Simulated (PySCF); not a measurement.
Job file and geometry (Å, from GFN2-xTB) of an NMR shielding run on SMILES CO[CH2][GeH2][C@@H]1CCCO1, C6H14GeO2, GIAO PBE0/pcSseg-1 NMR shielding, non-relativistic, gas phase in PySCF; density fitting, a coarse starting grid and PySCF grid level 2 are the driver's defaults:

```
$ OMP_NUM_THREADS=1 python probes_run.py task.json out

{"job": {"kind": "nmr", "xc": "PBE0", "basis": "pcSseg-1"}, "charge": 0, "multiplicity": 1}
C      2.368122     0.660424    -1.530473
O      1.556410     0.358766    -0.426770
C      1.712693    -0.962256     0.038599
Ge     0.515508    -1.114447     1.628995
C     -1.441921    -0.711991     1.304205
C     -1.836532    -0.615806    -0.174504
C     -1.721627     0.886641    -0.471151
C     -1.326085     1.481706     0.888137
O     -1.739596     0.548017     1.859051
H      2.160151     1.693253    -1.805020
H      2.141369     0.002744    -2.379732
H      3.430884     0.554859    -1.279817
H      2.756894    -1.154041     0.318337
H      1.451630    -1.685825    -0.746685
H      0.695770    -2.518503     2.170603
H      1.022248    -0.192258     2.702363
H     -2.039978    -1.447532     1.846275
H     -1.178534    -1.213345    -0.804998
H     -2.859763    -0.964850    -0.319250
H     -2.673445     1.290746    -0.813764
H     -0.959742     1.098859    -1.217227
H     -1.806723     2.433825     1.112424
H     -0.232487     1.598001     0.931610
```

Task: What does the program print?

Result: 
```
coarse grid: 83464 points
cycle   1  E = -2463.3568676289  dE =  3.868e-01  |g| = 1.100e+00  |ddm| = 4.275e+00
cycle   2  E = -2463.2070322996  dE =  1.498e-01  |g| = 1.391e+00  |ddm| = 1.735e+00
cycle   3  E = -2463.4884068750  dE = -2.814e-01  |g| = 2.120e-01  |ddm| = 1.247e+00
cycle   4  E = -2463.4956633856  dE = -7.257e-03  |g| = 6.805e-02  |ddm| = 1.723e-01
cycle   5  E = -2463.4962292599  dE = -5.659e-04  |g| = 1.205e-02  |ddm| = 5.411e-02
cycle   6  E = -2463.4962550655  dE = -2.581e-05  |g| = 4.041e-03  |ddm| = 1.298e-02
cycle   7  E = -2463.4962579008  dE = -2.835e-06  |g| = 1.136e-03  |ddm| = 3.621e-03
final grid: 177912 points
cycle   8  E = -2463.4962314977  dE =  1.482e-07  |g| = 1.682e-03  |ddm| = 3.316e-03
cycle   9  E = -2463.4962307457  dE =  7.520e-07  |g| = 2.694e-03  |ddm| = 3.159e-03
cycle  10  E = -2463.4962319977  dE = -1.252e-06  |g| = 9.100e-05  |ddm| = 1.907e-03
cycle  11  E = -2463.4962319995  dE = -1.784e-09  |g| = 2.550e-05  |ddm| = 1.148e-04
cycle  12  E = -2463.4962319996  dE = -8.549e-11  |g| = 4.191e-06  |ddm| = 1.732e-05
converged SCF energy = -2463.4962319996

GIAO shielding tensors (ppm)
atom      isotropic    diamagn.    paramagn.     s11        s22        s33       span
  0 C      122.101     242.768    -120.666     90.434     91.206    184.664     94.230
  1 O      325.720     401.821     -76.101    309.023    326.582    341.554     32.531
  2 C      122.050     249.045    -126.994     84.257     99.653    182.242     97.985
  3 Ge    1472.271    2753.763   -1281.492   1328.540   1491.234   1597.038    268.498
  4 C      110.160     252.147    -141.987     71.186     96.292    163.003     91.817
  5 C      156.634     249.741     -93.107    130.251    164.438    175.213     44.961
  6 C      159.976     249.115     -89.139    133.784    171.403    174.741     40.957
  7 C      116.237     248.977    -132.741     73.713    107.678    167.319     93.606
  8 O      255.510     398.616    -143.106    193.075    240.871    332.585    139.510
  9 H       27.871      29.204      -1.333     23.430     25.356     34.827     11.397
 10 H       28.519      29.097      -0.577     24.328     26.436     34.794     10.466
 11 H       28.411      27.653       0.758     24.385     25.736     35.110     10.725
 12 H       28.322      29.855      -1.533     23.817     27.711     33.439      9.622
 13 H       28.388      31.443      -3.055     24.766     27.491     32.907      8.141
 14 H       27.642      29.203      -1.561     20.952     22.497     39.478     18.526
 15 H       27.866      29.362      -1.496     21.860     22.904     38.832     16.972
 16 H       26.949      31.536      -4.587     23.417     25.507     31.923      8.506
 17 H       29.836      32.653      -2.817     25.572     29.308     34.627      9.055
 18 H       29.598      30.348      -0.750     23.699     27.088     38.007     14.308
 19 H       30.003      30.022      -0.019     24.650     27.003     38.356     13.706
 20 H       29.957      32.554      -2.597     25.380     28.585     35.906     10.526
 21 H       27.615      29.597      -1.982     23.060     25.690     34.096     11.036
 22 H       28.136      32.017      -3.880     25.779     26.554     32.075      6.296
```

Relativistic effects, spin–orbit coupling among them, are left out; they matter for Ge and for the light atoms bonded to it.

Size and cost of the density-fitted run: 247 basis functions, 2.4 min wall time on 1 thread of an Arm Neoverse N1, shared host; peak memory 1.2 GiB.
